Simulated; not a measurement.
The hassium ion Hs2+, configuration [Rn] 5f14 6d5 7s1.

All-electron calculation, scalar-relativistic Kohn-Sham, SCAN, spin-unpolarised, spherical densities, finite nucleus; meta-GGA in the generalised Kohn-Sham scheme; Fermi nuclear charge, rms radius 5.97 fm (estimated from 0.836 A^(1/3) + 0.57 fm). Program: a radial shooting solver on a logarithmic mesh with Libxc functionals.

Energy parts (Ry):
| part | energy |
|---|---|
| total | -85060.8059 |
| kinetic | 109256.1659 |
| electron-nucleus | -223566.0778 |
| Hartree | 30522.8405 |
| exchange-correlation | -1273.7345 |

Orbitals (lengths in bohr, moments of r in powers of bohr; r(max) is where P^2 peaks):
orbital  occ.  eigenvalue (Ry)   <1/r>      <r>    r(max)
1s          2        -12811.81   170.6  0.01051  0.005801
2s          2        -2566.205   40.34  0.04406   0.03680
2p          6        -1977.136   29.85  0.04358   0.03346
3s          2        -682.7206   14.51   0.1146    0.1059
3p          6        -524.2609   11.66   0.1231    0.1132
3d         10        -420.0874   10.55   0.1133   0.09365
4s          2        -192.2704   6.346   0.2448    0.2348
4p          6        -140.8247   5.275   0.2717    0.2594
4d         10        -100.9609   4.730   0.2807    0.2621
4f         14        -62.91200   4.375   0.2680    0.2222
5s          2        -48.77201   2.975   0.4884    0.4709
5p          6        -31.94215   2.475   0.5596    0.5352
5d         10        -17.67625   2.108   0.6353    0.5897
5f         14         -4.60434   1.632   0.7996    0.6678
6s          2         -9.05027   1.311    1.030    0.9564
6p          6         -4.88026   1.002    1.297     1.161
6d          5         -1.71839  0.6751    1.880     1.561
7s          1         -1.78408  0.5176    2.456     2.202

The highest occupied level is 6d at -23.380 eV. Summed over all electrons, <r^2> = 61.40 bohr^2, which gives a Langevin (diamagnetic) susceptibility term of -48.6 x 10^-6 cm^3/mol. The electron density at the nucleus is 2.819e+07 e/bohr^3 (large components only).

Empty levels of this run are not shown, since the potential may be unsettled where no density lies.

Timing: the calculation behind this took 0.16 s on one thread (processor not recorded).
